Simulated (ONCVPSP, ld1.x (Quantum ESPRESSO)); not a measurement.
# Hardness and transferability of assorted potentials

Generated with ld1.x 7.5 (TM, RRKJ, ultrasoft, PAW), atompaw 4.2 or ONCVPSP 4.0.1. The cutoff is in Ry: for ld1.x and atompaw files where the sum of valence levels is converged to 10 mRy in a Bessel basis, for ONCV files where the hardest occupied wave has 1 mHa per electron of residual kinetic energy. The error is the largest all-electron minus pseudo excitation energy over each file’s own test configurations (ionisations up to +4, promotions, holes and added fractions of an electron), all of which were solved. The labels leave out finer settings (local radius, basis sizes, second energies), which also bear on the numbers. Spin-polarised tests are not counted. The rows are a selection from randomly drawn settings: files with unsolved tests, undetermined cutoffs or missed reference levels are left out.

A true bound ghost makes a file unfit for plane-wave use even where its test errors are small: the radial tests pick states by their node count and pass the ghost by.

| element | potential | cutoff (Ry) | largest error (meV) | bound ghosts |
| --- | --- | --- | --- | --- |
| F | ONCV, PBE, scalar-relativistic, rc 0.55/1.20 (sp), local smoothed, core correction no, reference 2s2 2p5, qcut 9.8/11.4, projectors 1/2 | 113 | +446 | none |
| Ti | ONCV, PBE, scalar-relativistic, rc 2.80/2.95/2.50 (spd), local smoothed, core correction yes, reference 3d2 4s2, qcut 3/2.5/6.1, projectors 3/3/2 | 29 | -354 | s, p |
| Ga | ONCV, LDA (Perdew-Zunger), scalar-relativistic, rc 1.20/1.40/1.15 (spd), local smoothed, core correction yes, reference 3s2 3p6 3d10 4s1 4p2, qcut 13/12.2/15, projectors 2/3/3 | 168 | -0.9 | none |
| Lu | ONCV, Wu-Cohen, scalar-relativistic, rc 1.90/2.30/3.45/0.65 (spdf), local smoothed, core correction yes, reference 4f14 5s2 5p6 5d1 6s1 6p1, qcut 6/4.7/3.9/23.8, projectors 2/2/2/1 | 514 | -11 | s, p, d |
| Hf | ONCV, PBE, scalar-relativistic, rc 1.90/2.60/2.85/1.10 (spdf), local f, core correction no, reference 4f14 5s2 5p6 5d2 6s1.5 6p0.5, qcut 5.3/5.8/5/18.3, projectors 2/2/3/0 | 272 | -13 | s, p, d |
| Np | ONCV, LDA (Perdew-Wang 92), scalar-relativistic, rc 2.35/3.40/4.00/1.25 (spdf), local smoothed, core correction yes, reference 5f4 6s2 6p6 6d1 7s1.75 7p0.25, qcut 5.8/4.9/3.6/9.4, projectors 2/3/2/2 | 99 | -60 | s, p |
| Np | ONCV, PBE, scalar-relativistic, rc 2.95/3.45/4.00/1.70 (spdf), local smoothed, core correction yes, reference 5f4 6p6 6d1 7s1 7p1, qcut 1.7/4.3/4.4/11.9, projectors 2/2/2/2 | 91 | +25 | s |
| Cm | ONCV, PBE, fully relativistic, rc 2.60/2.80/2.80/1.10 (spdf), local smoothed, core correction yes, reference 5f7 6s2 6p6 6d1 7s1.5, qcut 5/5.2/6/9.1, projectors 2/2/2/3 | 315 | -2.4 | s, p3/2, d5/2, f7/2, p1/2, d3/2, f5/2 |

Q: Fill in the row for Ne: PAW, PBE, scalar-relativistic, rc 0.60/1.20/0.95 (spd), local smoothed, core correction yes, reference 2s2 2p6.

A: cutoff 90 Ry, largest error -16 meV, bound ghosts: none.

Timing: 9 timed runs behind this took 1.6 to 13 s of wall time each (median 5.5 s), on one thread (processor not recorded).
